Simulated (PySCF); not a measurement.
C2H5O, charge -1, singlet, at a GFN2-xTB geometry (a state made from the parent by changing its charge).

Here is a job for PySCF.
```python
from pyscf import gto, scf, dft, solvent

mol = gto.M(
    atom='''
C     1.177104   -0.158289    0.243833
C    -0.390543   -0.309792    0.142636
O    -1.013111    0.620647   -0.508732
H     1.619392   -0.984470    0.808490
H     1.607145   -0.140501   -0.757431
H     1.421474    0.781985    0.737746
H    -0.726418   -0.433990    1.247535
H    -0.536070   -1.379713   -0.285302
''',
    basis='6-31g',
    charge=-1,
    spin=0,
    verbose=4,
)

mf = dft.RKS(mol)
mf.xc = 'pbe0'
mf = mf.PCM()
mf.with_solvent.method = 'IEF-PCM'
mf.with_solvent.eps = 46.826
mf.with_solvent.vdw_scale = 1.1
mf.kernel()
```

Task: Give the total energy at the level PBE0/6-31G, IEF-PCM(dimethylsulfoxide) (PySCF).

Result: -154.2861 Eh

Task: Estimate the number of basis functions that PBE0/6-31G, IEF-PCM(dimethylsulfoxide) returns for this input.

Result: 37

Task: Roughly what does it cost on one core?

Result: about 16 core-seconds (a rough figure).
